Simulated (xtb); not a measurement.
C6H7, charge +1, singlet, geometry from GFN2-xTB (a state made from the parent by changing its charge); xtb with GFN0-xTB with ALPB(methanol).

The xtb input:
```
$ xtb mol.xyz --gfn 0 --chrg 1 --alpb methanol --json

# file mol.xyz
13

C     -0.78987311    -1.14159049     0.06111148
C      0.56046502    -1.29367047     0.22561054
C      1.40035903    -0.17551598     0.17286881
C      0.89539825     1.11119779    -0.04588995
C     -0.45024024     1.29702185    -0.21419859
C     -1.37617678     0.17248506    -0.16988361
H     -1.45061302    -1.99634301     0.09942031
H      0.98628658    -2.27117768     0.39633386
H      2.46545691    -0.30901153     0.30435096
H      1.57421795     1.95025323    -0.08024965
H     -0.85430503     2.28523317    -0.38395338
H     -2.16951941     0.36691078     0.57358255
H     -1.99111696     0.15456846    -1.08719675
```

**Question.** Write the output that xtb gives for this input, abridged.

**Answer.** 
```
   ID    Z sym.   atoms
    1    6 C      1-6
    2    1 H      7-13

           -------------------------------------------------
          |                Calculation Setup                |
           -------------------------------------------------

           -------------------------------------------------
          |                 G F N 0 - x T B                 |
           -------------------------------------------------

      * Solvation model:               ALPB
        Solvent                        methanol
        Parameter file                 internal GFN-FF/ALPB
        Dielectric constant                3.2700E+01
        Reference state                gsolv [1 M gas/solution]
        Free energy shift                  3.4169E-03 Eh       2.1442E+00 kcal/mol
        Temperature                        2.9815E+02 K
        Density                            7.9200E-01 kg/L
        Solvent mass                       3.2040E+01 g/mol
        Interaction kernel             P16
        Born radius scaling (c1)           1.7339E+00
        Born radii integrator          GBOBC
        Born offset                        0.0000E+00 a0       0.0000E+00 AA
        H-bond correction              true
        Ion screening                  false
        Surface tension                    1.0000E-05 Eh       1.5569E+01 dyn/cm
        Grid points                               230 per atom

          ...................................................
          :                      SETUP                      :
          :.................................................:
          :  # basis functions                  38          :
          :  # atomic orbitals                  38          :
          :  # shells                           26          :
          :  # electrons                        30          :
          :  electronic temp.          300.0000000     K    :
          :  accuracy                    1.0000000          :
          :  -> integral cutoff          0.2500000E+02      :
          :  -> integral neglect         0.1000000E-07      :
          ...................................................

         :::::::::::::::::::::::::::::::::::::::::::::::::::::
         ::                     SUMMARY                     ::
         :::::::::::::::::::::::::::::::::::::::::::::::::::::
         :: total energy             -14.863082889648 Eh    ::
         :: total w/o Gsasa/hb       -14.857076383506 Eh    ::
         :: gradient norm              0.028068611304 Eh/a0 ::
         :: HOMO-LUMO gap              2.469357447897 eV    ::
         ::.................................................::
         :: H0 energy                -16.430668505678 Eh    ::
         :: repulsion energy           0.310609833499 Eh    ::
         :: electrostat energy         1.260395229043 Eh    ::
         :: -> Gsolv                   0.000000000000 Eh    ::
         ::    -> Gsasa               -0.009423433292 Eh    ::
         ::    -> Gshift               0.003416927151 Eh    ::
         :: dispersion energy         -0.003419446512 Eh    ::
         :: short-range corr.          0.000000000000 Eh    ::
         :: add. restraining           0.000000000000 Eh    ::
         :: total charge               1.000000000000 e     ::
         :::::::::::::::::::::::::::::::::::::::::::::::::::::

           -------------------------------------------------
          |                Property Printout                |
           -------------------------------------------------

    * Orbital Energies and Occupations

         #    Occupation            Energy/Eh            Energy/eV
      -------------------------------------------------------------
         1        2.0000           -0.6454800             -17.5644
       ...           ...                  ...                  ...
         3        2.0000           -0.6298475             -17.1390
         4        2.0000           -0.6056601             -16.4809
         5        2.0000           -0.6012904             -16.3619
         6        2.0000           -0.5780312             -15.7290
         7        2.0000           -0.5570696             -15.1586
         8        2.0000           -0.5384064             -14.6508
         9        2.0000           -0.5300674             -14.4239
        10        2.0000           -0.5202879             -14.1578
        11        2.0000           -0.5182599             -14.1026
        12        2.0000           -0.4754075             -12.9365
        13        2.0000           -0.4726264             -12.8608
        14        2.0000           -0.4704542             -12.8017
        15        2.0000           -0.4401069             -11.9759 (HOMO)
        16                         -0.3493597              -9.5066 (LUMO)
        17                         -0.2649576              -7.2099
        18                         -0.1825134              -4.9664
        19                         -0.1352329              -3.6799
        20                         -0.1175117              -3.1977
        21                         -0.1172597              -3.1908
        22                         -0.1165515              -3.1715
        23                         -0.1054394              -2.8692
        24                         -0.1020934              -2.7781
        25                         -0.0835869              -2.2745
        26                          0.0845250               2.3000
       ...                                ...                  ...
        38                          0.6224980              16.9390
      -------------------------------------------------------------
                  HL-Gap            0.0907472 Eh            2.4694 eV
             Fermi-level            0.0000000 Eh            0.0000 eV

     #   Z          covCN         q      C6AA      α(0)
     1   6 C        2.908    -0.120    32.713     9.349
     2   6 C        2.903    -0.043    30.635     9.047
     3   6 C        2.921    -0.066    31.246     9.138
     4   6 C        2.903    -0.043    30.636     9.047
     5   6 C        2.908    -0.120    32.707     9.348
     6   6 C        3.817    -0.084    24.722     7.163
     7   1 H        0.926     0.229     0.961     1.533
     8   1 H        0.926     0.213     1.034     1.590
     9   1 H        0.925     0.214     1.028     1.586
    10   1 H        0.926     0.213     1.034     1.590
    11   1 H        0.926     0.229     0.962     1.534
    12   1 H        0.923     0.188     1.162     1.686
    13   1 H        0.923     0.188     1.162     1.686

 Mol. C6AA /au·bohr⁶  :       1616.883146
 Mol. C8AA /au·bohr⁸  :      41062.314106
 Mol. α(0) /au        :         64.296000

Wiberg/Mayer (AO) data.
largest (>0.10) Wiberg bond orders for each atom

 ---------------------------------------------------------------------------
     #   Z sym  total        # sym  WBO       # sym  WBO       # sym  WBO
 ---------------------------------------------------------------------------
     1   6 C    3.913 --     2 C    1.571     6 C    1.085     7 H    0.975
     2   6 C    3.989 --     1 C    1.571     3 C    1.356     8 H    0.972
     3   6 C    3.913 --     2 C    1.356     4 C    1.356     9 H    0.975
     4   6 C    3.989 --     5 C    1.571     3 C    1.356    10 H    0.972
     5   6 C    3.913 --     4 C    1.571     6 C    1.085    11 H    0.975
     6   6 C    3.982 --     5 C    1.085     1 C    1.085    12 H    0.881
                            13 H    0.881
     7   1 H    0.984 --     1 C    0.975
     8   1 H    0.984 --     2 C    0.972
     9   1 H    0.985 --     3 C    0.975
    10   1 H    0.984 --     4 C    0.972
    11   1 H    0.984 --     5 C    0.975
    12   1 H    0.981 --     6 C    0.881
    13   1 H    0.981 --     6 C    0.881
 ---------------------------------------------------------------------------

Topologies differ in total number of bonds
Writing topology from bond orders to xtbtopo.mol

 dipole moment from electron density (au)
     X       Y       Z
  -0.6947   0.0870  -0.0858  total (Debye):    1.793

           -------------------------------------------------
          | TOTAL ENERGY              -14.863082889648 Eh   |
          | GRADIENT NORM               0.028068611304 Eh/α |
          | HOMO-LUMO GAP               2.469357447897 eV   |
           -------------------------------------------------

normal termination of xtb
```
